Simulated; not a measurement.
Reaction (formal exchange of groups at the Sn–N bond): `[NH2][SnH]([OH])[F]` + CH₄ → `[CH3][SnH]([OH])[F]` + NH₃

Program: an electronic-structure code. Geometries: PBE0-D4/def2-TZVP. ΔE: electronic, gas phase. CCSD(T)/CBS is the MP2 limit (def2-TZVPP, def2-QZVPP) plus CCSD(T) − MP2 in def2-TZVPP, frozen cores. This one scheme is used for every species. Functionals use def2-TZVPP. HSE06 is defined as in plane-wave codes. def2 core potentials past Kr. For Sn outer-core shells are correlated without core-valence functions, which leaves a few kJ/mol of doubt a bond. Each species was taken in one conformer, which may not be the lowest.

```
         level  ΔE (kJ/mol)  difference from CCSD(T)/CBS
   LDA (SPW92)         16.1                         -0.3
     revPBE-D4         17.6                          1.2
       BLYP-D4         20.6                          4.2
        B97M-V         22.1                          5.7
      HSE06-D4         15.7                         -0.7
       ωB97X-V         19.7                          3.3
       ωB97M-V         17.8                          1.4
      PBE-QIDH         17.2                          0.8
        revPBE         16.4                          0.0
       r2SCANh         19.2                          2.8
       r2SCAN0         18.2                          1.8
         BHLYP         20.8                          4.4
     CAM-B3LYP         21.3                          4.9
       LC-ωPBE         18.9                          2.5
 CCSD/def2-SVP         23.0                          6.6
MP2/def2-QZVPP         17.0                          0.6
   CCSD(T)/CBS         16.4                            0
```

Largest T1 diagnostic among the species: 0.014.

At CCSD(T), def2-SVP lies +6.8 kJ/mol from the extrapolated value and def2-TZVPP +0.9 kJ/mol. In def2-TZVPP, CCSD(T) changes the Hartree–Fock value by −6.8 kJ/mol (the triples alone add +0.1 kJ/mol) and MP2 changes it by −6.5 kJ/mol. Leaving LDA and LC-ωPBE aside and taking each functional with its dispersion term where it has one, the values spread over 6.4 kJ/mol, from HSE06-D4 to B97M-V.

CCSD(T)/CBS has its own doubt, a few kJ/mol and more with outer-core shells, so smaller differences from it don't rank the levels.

Wall-clock times of runs on species here (4 to 9 atoms): BLYP-D4/def2-TZVPP single point (4 runs), 0.25 to 2 s each on 2 to 4 threads; PBE-D4/def2-TZVPP single point (4 runs), 0.3 to 2.6 s each on 2 to 4 threads; HSE06-D4/def2-TZVPP single point, 1.9 s on 4 threads; wB97X-V/def2-TZVPP single point (4 runs), 0.75 to 9 s each on 2 to 4 threads; PBE0-D4/def2-TZVP relaxation (4 runs), 0.85 to 39 s each on 2 to 4 threads; PBE0-D4/def2-TZVP vibrational analysis (4 runs), 1.7 s to 2 min each on 2 to 4 threads. They ran on AMD EPYC 7R13 or Arm Neoverse V2 (where recorded). Some hosts were shared with other jobs. The program was a development build.
